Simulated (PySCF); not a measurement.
Gas-phase reaction: 2 InH3 + 2 C3H4 (allene) → 2 InCH3 + C4H8 (1-butene)

Computed with PySCF and rigid-rotor harmonic-oscillator thermochemistry at 1 bar. S°(298 K) at PBE0/def2-TZVP differs from the NASA 1993 table for C4H8 (1-butene) (-15 J/mol/K); whether the harmonic model or the table's entry is off was not settled. † marks an energy on the PBE0/def2-TZVP geometry and frequencies; other levels use their own. CCSD(T) freezes the core. All species are closed-shell singlets. B3LYP is the form with VWN-RPA correlation. In: scalar-relativistic def2 core potential, no spin-orbit coupling. InH3, InCH3: computed as isolated molecules; such fragments, hydroxides, amides, oligomers or adducts are transient or little studied in the gas. CCSD(T) isn't extrapolated to the basis-set limit. The harmonic model lacks anharmonicity and excited electronic states, which grow with temperature; levels with a mode under 35 cm⁻¹ are left out. Internal rotation in C4H8 (1-butene) is treated as a harmonic vibration of one conformer, which makes the entropy rough.

```tsv
level	ΔE electronic, kJ	ΔH°(298 K), kJ	ΔS°(298 K), J/K	ΔG°(2000 K), kJ
B3LYP/def2-TZVP†	-510	-434	-132	-135
CCSD(T)/def2-SVP†	-528	-452	-132	-153
PBE/def2-SVP	-531	-455	-132	-155
PBE/def2-TZVP†	-517	-442	-132	-142
PBE0/def2-QZVP†	-537	-461	-132	-162
PBE0/def2-SVP†	-551	-476	-132	-176
LDA/def2-TZVP†	-532	-456	-132	-157
```
ΔH° is lowest at PBE0/def2-SVP† and highest at B3LYP/def2-TZVP†. No reference value is set beside these.
